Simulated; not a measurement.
Values are calculated unless marked as measured or tabulated.
Species: Rb IV. Configuration: [Ar] 3d10 4s2 4p3.5 4f0.5 (fractional occupations, a model configuration). Level of theory: Dirac Kohn-Sham, PBEsol, spin-unpolarised, spherical densities, finite nucleus; open shells fill j = l - 1/2 first; Fermi nuclear charge, rms radius 4.2036 fm (a radial shooting solver on a logarithmic mesh with Libxc functionals).

Spin-orbit splittings of the eigenvalues, e(l+1/2) - e(l-1/2), with zeta = 2 splitting/(2l+1) and mean radii in bohr:

shell  occ.  splitting (eV)  zeta (eV)  <r> j=l-1/2  <r> j=l+1/2
2p        6           60.73      40.49       0.1523       0.1564
3p        6           9.149      6.099       0.5113       0.5217
3d       10           1.559     0.6235       0.5212       0.5249
4p      3.5           1.127     0.7513        1.531        1.556
4d        0          0.1144    0.04578        2.112        2.121
4f      0.5       0.0007637  0.0002182        4.192        4.192
5p        0          0.2264     0.1510        3.696        3.742
5f        0       0.0005185  0.0001481        7.618        7.619

The calculation behind this took 0.17 s (wall time) on one thread (processor not recorded).
